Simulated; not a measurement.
Candidate structures and what became of them. CH8OSi2, drawn as C[SiH2][SiH2]O. Multiplicity 1 throughout.

Atoms are numbered as in this geometry, which each start damages in one way:

```xyz
12

C     -1.5996     0.9432     0.2194
Si    -0.8093    -0.7112    -0.1284
Si     1.3925    -0.4385    -0.3762
O      2.0473     0.2305     1.0617
H     -2.6939     0.8109     0.3432
H     -1.4032     1.6318    -0.6279
H     -1.1705     1.3692     1.1495
H     -1.0663    -1.6231     0.9958
H     -1.3755    -1.2758    -1.3621
H      1.6450     0.4729    -1.5023
H      2.0197    -1.7413    -0.6442
H      3.0138     0.3313     0.8715
```
Charge 0, spin multiplicity 1.

Method: B3LYP (VWN5)/def2-TZVP, restricted.

|  | start | first stationary point | final structure | point group | ΔE (kcal/mol) |
|---|---|---|---|---|---|
| A | bond Si3-H11 stretched by 0.5 A | minimum | same bonds | C1 | 0.0 |
| B | positions of C1 and O4 exchanged | minimum of the loosely bound pieces | complex of CH6Si2 + H2O (closest contact H···H 2.5 Å), C1[SiH2][SiH2]1.O | C1 | 58.7 |
| C | all coordinates scaled by 0.85 | minimum | same bonds | C1 | 0.0 |
| D | all coordinates scaled by 1.20 | minimum | same bonds | C1 | 0.0 |
| E | all coordinates scaled by 1.40 | minimum | same bonds | C1 | 0.0 |
| F | H11 moved onto C1 | no bound minimum reached | separated H4OSi2 + CH4 (closest contact Si···H 4.9 Å), C.O[SiH]=[SiH2] | C1 | 40.7 |

ΔE is the electronic energy of the final structure above the lowest one found. Bonds are judged by distance (1.2 times the sum of covalent radii, 1.32 for bridging hydrogen, 1.5 where pieces are held stiffly; atoms across a flat four-ring of two O, N, S or halogen bridges, and doubly bridged s-block atoms, are not joined). These are local relaxations, not a global search.
B, F: Distances between the pieces and their soft modes are only loosely converged.
